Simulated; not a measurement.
`C[N](C)[Zn][Cl]` + `O[SiH3]` → `[SiH3][O][Zn][Cl]` + `CNC` at 600 K and 1 bar (ligand exchange at a Zn–N bond).

Program: an electronic-structure code. Geometries: PBE0-D4/def2-TZVP. ΔE: electronic, gas phase. CCSD(T)/CBS is the MP2 limit (def2-TZVPP, def2-QZVPP) plus CCSD(T) − MP2 in def2-TZVPP, frozen cores. Scalar relativity is left out up to krypton. One conformer a species, not always the lowest.

```json
{"species": "`C[N](C)[Zn][Cl]`", "CCSD(T)/CBS energy (Eh)": "-2372.62212", "H − E (kJ/mol)": "278.3", "S (J/(mol·K))": "456.8"}
{"species": "`O[SiH3]`", "CCSD(T)/CBS energy (Eh)": "-366.69042", "H − E (kJ/mol)": "135.7", "S (J/(mol·K))": "307.9"}
{"species": "`[SiH3][O][Zn][Cl]`", "CCSD(T)/CBS energy (Eh)": "-2604.33020", "H − E (kJ/mol)": "131.9", "S (J/(mol·K))": "436.6"}
{"species": "`CNC`", "CCSD(T)/CBS energy (Eh)": "-135.00321", "H − E (kJ/mol)": "284.6", "S (J/(mol·K))": "333.5"}
```

H − E and S are ideal-gas, rigid-rotor, harmonic terms from PBE0-D4/def2-TZVP, for one conformer and one mirror image of each species. 1 Eh = 2625.50 kJ/mol, R = 8.31446 J/(mol·K).

Q: By hand: ΔE, ΔH, ΔS and ΔG.

A: ΔE = (-2604.33020) + (-135.00321) − (-2372.62212) − (-366.69042) = -0.02087 Eh = -54.8 kJ/mol. Δ(H − E) = 131.9 + 284.6 − 278.3 − 135.7 = 2.5, so ΔH = -52.3 kJ/mol. ΔS = 436.6 + 333.5 − 456.8 − 307.9 = 5.4 J/(mol·K). ΔG = -52.3 − 600 × (5.4)/1000 = -55.5 kJ/mol.

Q: By hand: the equilibrium constant, and the temperature at which ΔG would vanish if ΔH and ΔS stayed fixed.

A: log₁₀ K = −ΔG/(RT ln 10) = 4.8. ΔH and −TΔS have one sign here, so there is no such temperature.

The number of gas molecules stays the same, so ΔS is small and ΔH decides. A doubt of 5 kJ/mol in ΔE shifts log₁₀ K by 0.4 here. Other conformers and mirror images would add mixing entropy, several J/(mol·K) or more a flexible species. Modes under 60 cm⁻¹, often nearly free rotors, make the harmonic entropy too high. These are equilibria of isolated gas molecules and say nothing of rates. Largest T1 diagnostic: 0.015 (customary marks: 0.02 for closed shells, 0.045 for open ones).

ΔS is within the doubt of such terms, so its sign, and with it that verdict, could turn.

Wall times of runs on species here (6 to 11 atoms): PBE0-D4/def2-TZVPP single point (4 runs), 1 to 3.1 s each on 2 to 8 threads; MP2/def2-QZVPP single point (2 runs), 4.3 to 12 s each on 2 threads; CCSD(T)/def2-TZVPP single point (2 runs), 5.5 to 26 s each on 2 threads; PBE0-D4/def2-TZVP relaxation (4 runs), 6 to 40 s each on 2 to 8 threads; PBE0-D4/def2-TZVP vibrational analysis (4 runs), 22 s to 1.9 min each on 2 to 8 threads. They ran on Arm Neoverse V1 or Arm Neoverse V2 (where recorded). Some hosts were shared, so the times are rough. The program was a development build.
